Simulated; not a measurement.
The nuclear charge of the plutonium ion Pu+ is varied continuously with 93 electrons held in [Rn] 5f6 7s1. Method: Dirac Kohn-Sham, LDA (Slater exchange, Perdew-Wang correlation), spin-unpolarised, spherical densities, point nucleus; open shells are shared between the two j in proportion to 2j + 1; computed with a radial shooting solver on a logarithmic mesh with Libxc functionals. By the Hellmann-Feynman theorem dE/dZ = E(electron-nucleus)/Z, the electronic potential at the nucleus.

| Z | E (hartree) | E(electron-nucleus)/Z (hartree) | HOMO | e(HOMO) (eV) | <r> HOMO (bohr) |
|---|---|---|---|---|---|
| 93.2 | -29026.0462 | -807.373 | 5f7/2 | -0.442 | 1.829 |
| 93.4 | -29187.8371 | -810.535 | 5f7/2 | -1.834 | 1.659 |
| 93.6 | -29350.2603 | -813.696 | 5f7/2 | -3.600 | 1.566 |
| 93.8 | -29513.3159 | -816.861 | 5f7/2 | -5.605 | 1.500 |
| 94 | -29677.0049 | -820.031 | 5f7/2 | -7.794 | 1.448 |
| 94.2 | -29841.3288 | -823.209 | 5f7/2 | -10.137 | 1.405 |
| 94.4 | -30006.2892 | -826.396 | 7s1/2 | -12.073 | 3.536 |
| 94.6 | -30171.8877 | -829.591 | 7s1/2 | -13.585 | 3.450 |
| 94.8 | -30338.1262 | -832.796 | 7s1/2 | -15.150 | 3.370 |
| 95 | -30505.0067 | -836.011 | 7s1/2 | -16.766 | 3.295 |

The central difference of E at Z = 94 is -820.032 hartree, to compare with the third column; the second derivative is -15.9 hartree. No converged solution with all levels bound was reached at Z = 93.

Timing: 11 timed runs behind this (1 unconverged or failed) lasted 0.31 to 3.1 s of wall time each (median 0.33 s), on one thread (processor not recorded).
